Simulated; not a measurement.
Reactions of C2H8BNO (`COBCN`).

Gas-phase electronic energies from the program, PBE0-D4/def2-TZVP geometries. CCSD(T)/CBS is the MP2 limit (def2-TZVPP, def2-QZVPP) plus CCSD(T) − MP2 in def2-TZVPP, frozen cores. This one scheme is used for every species. DFT in def2-TZVPP. Triplets are unrestricted, without spin–orbit coupling. Elements past krypton have def2 core potentials. For Br, Te outer-core shells are correlated without core-valence functions, which leaves a few kJ/mol of doubt a bond. Scalar relativity is left out up to krypton. Each species was taken in one conformer, which may not be the lowest.

| reaction | PBE0-D4 (kJ/mol) | B2PLYP (kJ/mol) |
| --- | --- | --- |
| `COBCN` + H₂Te → `NCB[TeH]` + CH₃OH | 71 | 81 |
| `COBCN` + `[OH][Al]([F])[Br]` → `NCBF` + `C[O][Al]([OH])[Br]` | 42 | 44 |
| `COBCN` → `[CH2]` (triplet) + `NCBO` | 364 | 362 |
| `COBCN` + `CC[Si]C` → `CC[Si]CC` + `NCBO` | -55 | -47 |
| `COBCN` + `N[SiH](N)[SiH3]` → `COB[SiH3]` + `NC[SiH](N)N` | 27 | 23 |
| `COBCN` + HCl → `COBCl` + CH₃NH₂ | -95 | -99 |
| `COBCN` → `CBNCO` | -52 | -47 |
| `COBCN` + H₂S → `COBCS` + NH₃ | -41 | -39 |
| `COBCN` + H–F → `NCBF` + CH₃OH | -2 | -5 |
| `COBCN` + `COB(F)Cl` → `COBB(F)Cl` + `COCN` | 193 | 197 |

(1) Give the CCSD(T)/CBS values in the same order. (Best estimate.)

Largest T1 diagnostic: 0.014, for `COB[SiH3]`.

Results:

(1) The calculation gave: 70, 48, 367, -55, 22, -94, -48, -42, 2, 198 kJ/mol.

Wall-clock times of runs on species here (2 to 15 atoms): PBE0-D4/def2-TZVPP single point (25 runs), 0.15 to 5.5 s each; PBE0-D4/def2-TZVP vibrational analysis (19 runs), 1.2 s to 4.3 min each. They ran on 2 to 4 threads of various AMD EPYC, Arm Neoverse and Intel Xeon processors (where recorded). Some hosts were shared, so the times are rough. The program was a development build.
